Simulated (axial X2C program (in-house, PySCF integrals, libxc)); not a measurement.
**Which molecule has these constants?**

Computed with an axial X2C code built on PySCF integrals, spin-free (one-electron X2C) or two-component (2c: spin–orbit coupling with atomic mean-field Coulomb and Gaunt terms, which also bring small scalar terms), in Dyall basis sets with cores contracted in-house; open shells are unrestricted.

A two-component PBE0 calculation in a Dyall 3-zeta basis gave Re = 1.938 Å, ωe = 595.5 cm⁻¹, De = 5.63 eV, dipole magnitude 2.77 D, Ω = 1/2.

Task: Which molecule is it?
A. CaAt
B. CaF
C. CaBr
D. CaI

Result: B. The others have CaI 2.825 Å and 238.0 cm⁻¹ (Ω = 1/2); CaAt 2.928 Å and 208.1 cm⁻¹ (Ω = 1/2); CaBr 2.586 Å and 286.3 cm⁻¹ (Ω = 1/2).

Each entry is the lowest single determinant of a limited PBE0 search at one distance. De goes to single-determinant-based atoms at the same level (for ions the charge split of lowest energy) and is withheld (n/a) where an atom does not fit its ground term or J level. Main or longest-lived isotopes. Some light 2c atoms are not at their ground J level, so De misses part of their lowering (0.04 eV or less). The functionals have no current term, which raises determinants with orbital currents.

Time and hardware: 4 timed runs behind this (inputs of 2 atoms) took 7.5 to 19 s of wall time each, on one thread of various Arm Neoverse and Intel Xeon processors. The hosts were shared with other jobs.
